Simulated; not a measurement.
These are the eigenvalues of the occupied orbitals of an atom or ion with whole-number occupations (Ry). All-electron calculation, Dirac Kohn-Sham, PBEsol, spin-unpolarised, spherical densities, finite nucleus; Fermi nuclear charge, rms radius of each element as measured or else 0.836 A^(1/3) + 0.57 fm. Program: a radial shooting solver on a logarithmic mesh with Libxc functionals.

1s1/2: -11835.12
2s1/2: -2331.782
2p1/2: -2264.336
2p3/2: -1708.132
3s1/2: -612.5317
3p1/2: -580.3658
3p3/2: -447.8955
3d3/2: -397.3836
3d5/2: -372.9933
4s1/2: -167.8126
4p1/2: -152.4838
4p3/2: -115.7398
4d3/2: -91.68102
4d5/2: -85.36874
4f5/2: -53.67282
4f7/2: -51.86996
5s1/2: -40.14386
5p1/2: -33.57793
5p3/2: -23.62400
5d3/2: -14.03573
5d5/2: -12.58566
6s1/2: -6.05147
6p1/2: -3.96692
6p3/2: -2.30759
5f5/2: -1.76766
5f7/2: -1.52287
7s1/2: -0.45099
6d3/2: -0.23889

Which element is it, and in what charge state? The configuration may be excited. Open shells, if any, fill j = l - 1/2 first.

Answer. Z = 105, dubnium, charge 0: Db in [Rn] 5f14 6d3 7s2. The list shows which subshells hold electrons but not how many an open one holds; the 1s level, -5917.6 hartree, gives Z - s = 108.8 by -(Z - s)^2/2, which with screening and relativity narrows Z to a few neighbours, and the depths of the outer levels then fix element, charge and occupations together.

Run time: the run behind this took 0.19 s on one thread (processor not recorded).
